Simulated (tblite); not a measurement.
Cl4F2In2, singlet, at a GFN2-xTB geometry (such geometries of metal compounds can be far from the true shape); GFN1-xTB in tblite.

Input for tblite:
```
$ tblite run mol.xyz --method gfn1 --charge 0 --spin 0 --efield 0,0,0.1 --json tblite.json --no-restart

# file mol.xyz
8

In     1.75831238    -0.00995828    -0.01156671
In    -1.75831238     0.00995828     0.01156671
F      0.00783314     1.39007443    -0.00602062
Cl     2.46167576    -0.00458415     2.14435383
Cl     2.43314645    -0.02313790    -2.17655345
F     -0.00783314    -1.39007443     0.00602062
Cl    -2.43314645     0.02313790     2.17655345
Cl    -2.46167576     0.00458415    -2.14435383
```

What the program printed (banner, timings and long lists left out):

```
xTB calculator
 | screened Coulomb repulsion
 | Coulomb electrostatics
 |  * isotropic Klopman-Ohno-Mataga-Nishimoto electrostatics
 |  * onsite third-order electrostatics
 | DFT-D3(BJ) dispersion correction
 | Interactions (1)
 | [1] electric field

halogen bonding energy    0.0000000000000E+00 Eh
repulsion energy          3.9463259383052E-02 Eh
dispersion energy        -4.9053997605808E-03 Eh
interaction energy        0.0000000000000E+00 Eh
number of electrons       4.8000000000000E+01 e
integral cutoff           4.0000000000000E+01 bohr

------------------------------------------------------------
  cycle        total energy    energy error   density error
------------------------------------------------------------
      1     -30.45547770971  -3.0490036E+01   2.8250149E-01
      2     -30.56304984398  -1.0757213E-01   1.1815204E-01
      3     -30.57421569464  -1.1165851E-02   4.2455913E-02
      4     -30.57457406576  -3.5837111E-04   2.6295088E-02
      5     -30.57547903301  -9.0496725E-04   1.1129220E-02
      6     -30.57592924579  -4.5021278E-04   2.4089382E-03
      7     -30.57595024879  -2.1003001E-05   5.3621446E-04
      8     -30.57595135296  -1.1041696E-06   1.1383227E-04
      9     -30.57595139623  -4.3267057E-08   2.0139537E-06
------------------------------------------------------------

electronic energy        -3.0610509255848E+01 Eh
total energy             -3.0575951396226E+01 Eh

Post processing:
 | Mayer-Wiberg bond orders

[Info] JSON dump of results written to 'tblite.json'
```
